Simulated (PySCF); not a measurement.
One molecule, one basis, several functionals.

C4H10SSi.
Cartesian coordinates in Å at the PBE0-D3(BJ)/def2-SVP level; atoms count from 1:
```
atom  x, y, z in Å
C1     2.861   -0.210   -0.123
C2     2.115    0.893   -0.201
C3     0.710    1.064    0.292
C4     0.099   -0.164    0.939
S5    -1.565    0.115    1.651
Si6   -2.735    0.361   -0.125
H7     3.881   -0.230   -0.514
H8     2.494   -1.136    0.329
H9     2.549    1.785   -0.669
H10    0.676    1.905    1.007
H11    0.081    1.395   -0.555
H12    0.050   -1.008    0.234
H13    0.707   -0.493    1.795
H14   -4.157    0.278    0.314
H15   -2.516    1.672   -0.810
H16   -2.416   -0.730   -1.097
```

PySCF, pcSseg-1 basis, density fitting, gas phase, PBE0-D3(BJ)/def2-SVP geometry. One functional is left out:

```csv
functional,exact exchange (%),HOMO energy (eV),LUMO energy (eV),dipole moment (D)
B97-D,0,-5.76,-0.75,1.414
BLYP,0,-5.61,-0.70,1.345
BP86,0,-5.90,-0.96,1.420
LDA,0,-5.89,-1.10,1.413
OPBE,0,-5.80,-0.74,1.464
PBE,0,-5.79,-0.87,1.400
B3LYP,20,-6.75,-0.08,1.430
PBE0,25,-7.01,0.11,1.501
mPW1PW91,25,-7.03,0.11,1.505
BHandHLYP,50,-8.06,1.13,1.524
```

Q: Predict the row of B97-2 (21 % exact exchange) by straight lines through the other rows, and check it.

A: 
| property | line | computed | computed − line | B3LYP (20 %), for comparison |
| --- | --- | --- | --- | --- |
| HOMO energy (eV) | -6.78 | -6.77 | +0.01 | -6.75 |
| LUMO energy (eV) | -0.03 | 0.09 | +0.12 | -0.08 |
| dipole moment (D) | 1.465 | 1.497 | +0.032 | 1.430 |

Q: Which of these properties follows the share of exact exchange most closely, and which least?

A: Most closely the HOMO energy, least the dipole moment; the correlations over the tabulated rows are HOMO energy -0.994, LUMO energy 0.986, dipole moment 0.798. The HOMO energy moves by -0.464 eV for every 10 %. Functionals with the same share still differ in their other parts: at 0 % BLYP and BP86 differ by 0.29 eV in it.

Run times: 9 timed runs behind this (inputs of 16 atoms) needed 17 to 27 s of wall time each (median 20 s), on one thread (processor not recorded). For example: LDA/pcSseg-1 NMR shielding, 17 s; B3LYP/pcSseg-1 NMR shielding, 17 s; B97-2/pcSseg-1 NMR shielding, 20 s; BLYP/pcSseg-1 NMR shielding, 21 s; BP86/pcSseg-1 NMR shielding, 21 s; B97-D/pcSseg-1 NMR shielding, 27 s. This isn't a like-for-like benchmark.
